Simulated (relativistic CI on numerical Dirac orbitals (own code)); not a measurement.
## Ts³²⁺: q coefficients and field-shift factors

Calculated at this level of theory: Dirac-Coulomb-Breit CI, separate exchange-only KLI orbitals for each configuration, derivatives by finite differences, unscaled Slater integrals, QED left out (own radial code, finite nucleus).

CI space (outside the closed core [Xe] 4f14 5d10): 5f5.6s2, 5f4.6s2.7s, 5f3.6s2.7s2, 5f4.6s.7s2, 5f5.7s2. The list is cut by size and lacks configurations that can hold low levels.

With x = (α/α₀)² − 1 an excitation energy changes as ω = ω₀ + qx; K = 2q/ω₀ is the relative enhancement. Terms are leading LS components, so labels can repeat. The field-shift factor is F = δν/δ⟨r²⟩ for the transition from the lowest level.

Lowest level 5f5.6s2 4G°_5/2.

```
           Level  ω₀ (cm⁻¹)  q (cm⁻¹)     K  F (GHz/fm²)
 5f5.6s2 6H°_7/2    69953.6     73030  2.09         89.2
 5f5.6s2 6H°_5/2    76075.4     71410  1.88         88.8
 5f5.6s2 4F°_3/2    79810.7     71380  1.79         89.6
 5f5.6s2 6F°_1/2    88024.8     74300  1.69         94.4
5f5.6s2 2L°_15/2    94919.5     68670  1.45         90.7
 5f5.6s2 6H°_9/2    95547.0     77500  1.62         99.4
5f5.6s2 4I°_11/2   102560.0     74010  1.44         97.4
5f5.6s2 4L°_13/2   106149.3     73680  1.39           98
 5f5.6s2 6F°_7/2   110062.6     83260  1.51          108
 5f5.6s2 4G°_9/2   122094.7     81570  1.34          109
 5f5.6s2 4P°_5/2   130399.7     77940   1.2          107
5f5.6s2 4G°_11/2   136120.0     81730   1.2          112
 5f5.6s2 4P°_3/2   141463.6     72930  1.03          104
 5f5.6s2 6H°_9/2   157945.6    136100  1.72          172
 5f5.6s2 6F°_5/2   160830.2    142300  1.77          179
 5f5.6s2 4F°_3/2   166479.7    143200  1.72          181
5f5.6s2 4M°_15/2   167137.9    143000  1.71          181
5f5.6s2 6H°_11/2   167542.0    144400  1.72          183
 5f5.6s2 2P°_1/2   169449.8    138000  1.63          176
 5f5.6s2 2G°_7/2   169471.4    131000  1.55          169
5f5.6s2 4L°_13/2   171529.0    145600   1.7          185
5f5.6s2 4M°_17/2   176101.3    140500   1.6          181
 5f5.6s2 4G°_7/2   180610.8    130500  1.45          171
```

At this charge energies of transitions that change n are usually good to better than 1 %, and those within a shell (Δn = 0) to a few per cent. Terms inside the open d or f shell come out 10 to 20 % too wide with unscaled integrals.
